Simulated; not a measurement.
Reactions of C2H8GaNSi (`[CH3][GaH][N]=C[SiH3]`).

Gas-phase electronic energies from the program, PBE0-D4/def2-TZVP geometries. CBS: MP2 limit from def2 TZ/QZ plus the TZ coupled-cluster correction, frozen cores. This one scheme is used for every species. Double bonds are as drawn, so ΔE can hold a change between cis and trans. Functionals use def2-TZVPP. def2 core potentials past Kr. For Br, Ga, Te outer-core shells are correlated without core-valence functions, which leaves a few kJ/mol of doubt a bond. Scalar relativity is left out up to krypton. One conformer a species, not always the lowest.

```csv
reaction,PBE-D4 (eV),B2PLYP (eV),ωB97X-V (eV),HF/CBS(def2) (eV),CCSD(T)/CBS(def2) (eV)
`[CH3][GaH]/[N]=C\[SiH3]` + `C=NC=O` → `C=[N][GaH][CH3]` + `O=C/N=C\[SiH3]`,0.04,0.03,0.01,0.02,0.02
`[CH3][GaH]/[N]=C\[SiH3]` + `[OH][Al]([Cl])[Br]` → `[SiH3][O][Al]([Cl])[Br]` + `C=[N][GaH][CH3]`,-0.99,-1.25,-1.22,-1.55,-1.21
`[CH3][GaH]/[N]=C\[SiH3]` + `C[SiH2][TeH]` → `C[SiH2][Te][SiH3]` + `C=[N][GaH][CH3]`,-0.74,-0.73,-0.75,-0.76,-0.78
`[CH3][GaH]/[N]=C\[SiH3]` + silanol → disiloxane + `C=[N][GaH][CH3]`,-0.97,-1.22,-1.19,-1.49,-1.17
`[CH3][GaH]/[N]=C\[SiH3]` + `C=C(O)Cl` → `C=C(Cl)O[SiH3]` + `C=[N][GaH][CH3]`,-0.84,-1.03,-1.00,-1.18,-1.00
`[CH3][GaH]/[N]=C\[SiH3]` + `BSC=O` → `O=CSB[SiH3]` + `C=[N][GaH][CH3]`,0.03,0.11,0.07,0.13,0.09
`[CH3][GaH]/[N]=C\[SiH3]` + `C=N` → `C=[N][GaH][CH3]` + `N=C[SiH3]`,0.08,0.04,0.03,-0.02,0.06
`[CH3][GaH]/[N]=C\[SiH3]` + `CSS` → `CSS[SiH3]` + `C=[N][GaH][CH3]`,-0.67,-0.68,-0.69,-0.71,-0.71
`[CH3][GaH]/[N]=C\[SiH3]` + H–F → `[CH3][GaH][F]` + `N=C[SiH3]`,-0.67,-0.80,-0.85,-1.02,-0.68
```

Largest T1 diagnostic: 0.018, for `BSC=O`.

Wall times of runs on species here (2 to 13 atoms): PBE-D4/def2-TZVPP single point (20 runs), 0.2 to 4.4 s each on 2 to 4 threads, plus one NVIDIA H100 GPU for one of the runs; PBE0-D4/def2-TZVP vibrational analysis (16 runs), 1.2 s to 3 min each on 2 to 4 threads. They ran on various AMD EPYC, Arm Neoverse and Intel Xeon processors (where recorded). Some hosts and some GPUs were shared, so the times are rough. The program was a development build.
